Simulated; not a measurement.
PBE against PBE0 for NbCl5 (SMILES [Cl][Nb]([Cl])([Cl])([Cl])[Cl]), multiplicity 1. Each level is taken at its own relaxed geometries (where no basis is named, def2-TZVP with def2 ECPs; DFT functionals carry a dispersion term only where D3 is named).

The structure compared is the lowest at PBE0 among those that both levels reach and that pass the checks made (modes over 15 cm⁻¹, clear bonding, no singlet with degenerate open orbitals and, where defined, T1 under 0.022 for singlets or 0.03 for open shells and <S²> within 0.1 of the pure value). Its geometry at PBE0:

```xyz
6

Nb    -0.0001     0.0000     0.0000
Cl     0.3752     0.5651    -2.2130
Cl    -0.3718    -0.5652     2.2135
Cl     2.0822    -0.8776     0.1274
Cl    -1.7411    -1.3026    -0.6264
Cl    -0.3444     2.1803     0.4987
```
Charge 0, spin multiplicity 1.

```tsv
quantity	PBE	PBE0	PBE − PBE0
mean Cl–Nb bond (Å)	2.304	2.284	+0.020
highest mode (cm⁻¹)	422	440	-18
harmonic zero-point energy (kcal/mol)	4.07	4.24	-0.16
```

The ab initio and DFT runs are restricted. Only some starts were tried; other isomers or loose complexes may lie lower. Modes are matched by rank, not by symmetry. 

PBE0 is itself an approximate functional, so these are differences between two approximations. Differences are taken before rounding.
Like structures have the same bonds, angles within 12° and torsions within 30°; open shells and d-metal species must also agree within 0.045 Å and 12 % in the top mode, and such a diatomic may not be both longer by over 0.015 Å and stiffer by over 3 % at one level, to screen out the grossest mismatches of electronic state.
Bonds are judged by distance (1.2 times the sum of covalent radii, 1.32 for bridging hydrogen, 1.5 where pieces are held stiffly; atoms across a flat four-ring of two O, N, S or halogen bridges, and doubly bridged s-block atoms, are not joined).
